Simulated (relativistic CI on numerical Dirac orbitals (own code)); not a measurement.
## Og LXXXIX: q coefficients and field-shift factors

Computed by Dirac-Coulomb-Breit CI, separate exchange-only KLI orbitals for each configuration, derivatives by finite differences, unscaled Slater integrals, QED left out (own radial code, finite nucleus).

Configuration list (outside the closed core [Ar] 3d10): 4s2, 4s 4p, 4p2, 4s 4d, 4s 4f, 4d2, 4f2, 4p 4d. Levels of other configurations are missing.

With x = (α/α₀)² − 1 an excitation energy changes as ω = ω₀ + qx; K = 2q/ω₀ is the relative enhancement. Terms are leading LS components, so labels can repeat. The field-shift factor is F = δν/δ⟨r²⟩ for the transition from the lowest level.

Lowest level 4s2 1S_0.

| Level | ω₀ (cm⁻¹) | q (cm⁻¹) | F (GHz/fm²) |
| --- | --- | --- | --- |
| 4s 4p 3P°_0 | 1628290 | -362500 | -158000 |
| 4s 4p 3P°_1 | 1768022 | -318100 | -158000 |
| 4p2 3P_0 | 3699204 | -583300 | -317000 |
| 4s 4p 3P°_2 | 12466249 | 2.046e+07 | -222000 |
| 4s 4p 1P°_1 | 12710840 | 2.036e+07 | -220000 |
| 4p2 3P_1 | 14404055 | 2.011e+07 | -381000 |
| 4p2 1D_2 | 14422122 | 2.012e+07 | -374000 |
| 4s 4d 3D_1 | 15111224 | 2.069e+07 | -220000 |
| 4s 4d 3D_2 | 15205385 | 2.067e+07 | -226000 |
| 4p 4d 3F°_2 | 16828195 | 2.04e+07 | -380000 |
| 4s 4d 3D_3 | 16923227 | 2.269e+07 | -220000 |
| 4s 4d 1D_2 | 17052221 | 2.267e+07 | -221000 |
| 4p 4d 3D°_1 | 17114307 | 2.037e+07 | -380000 |

At this charge energies of transitions that change n are usually good to better than 1 %, and those within a shell (Δn = 0) to a few per cent.

(1) Which transition from the lowest level has the largest |K|?

## Answers

(1) 4s 4p 3P°_2 at 12466249 cm⁻¹, K = 3.28.
